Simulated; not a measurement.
CH₃F₃SZr⁺, that is Zr(SMe)F3 with one electron fewer. The state is a doublet with charge 1. Geometry PBE-D4/def2-SVP, that of the neutral singlet; atoms count from 1.

Cartesian coordinates in Å:
```
Zr -0.531 -0.783 1.169
S 1.144 0.899 0.661
C 0.641 0.870 -1.120
H 1.486 0.503 -1.731
H 0.369 1.896 -1.428
H -0.238 0.220 -1.330
F -2.240 -0.109 0.628
F -0.472 -1.163 3.038
F -0.159 -2.334 0.112
```

In the def2 sets Zr takes a core potential; there is no spin–orbit coupling.

Q: Estimate the Mulliken populations from the PBE0/def2-TZVP orbitals of the program.

A: 
| atom | charge (e) | spin (α − β) | d electrons |
| --- | --- | --- | --- |
| Zr1 | 1.68 | 0.01 | 1.73 |
| S2 | 0.14 | 0.93 | – |
| C3 | -0.36 | -0.03 | – |
| H4 | 0.25 | 0.04 | – |
| H5 | 0.24 | 0.03 | – |
| H6 | 0.20 | 0.00 | – |
| F7 | -0.39 | 0.01 | – |
| F8 | -0.38 | 0.00 | – |
| F9 | -0.39 | 0.01 | – |
Mulliken values depend strongly on the basis.

Q: Where does the spin sit?

A: Summed by element: Zr 0.01, S 0.93, C -0.03, H 0.07, F 0.02, of 1 unpaired in all. Largest on single atoms: S2 0.93, H4 0.04, H5 0.03.

Q: And the Mayer bond orders between heavy atoms (over 0.3)?

A: Zr1–S2 0.70 (2.43 Å); Zr1–F7 1.01 (1.91 Å); Zr1–F8 1.03 (1.91 Å); Zr1–F9 1.01 (1.91 Å); S2–C3 1.00 (1.85 Å).
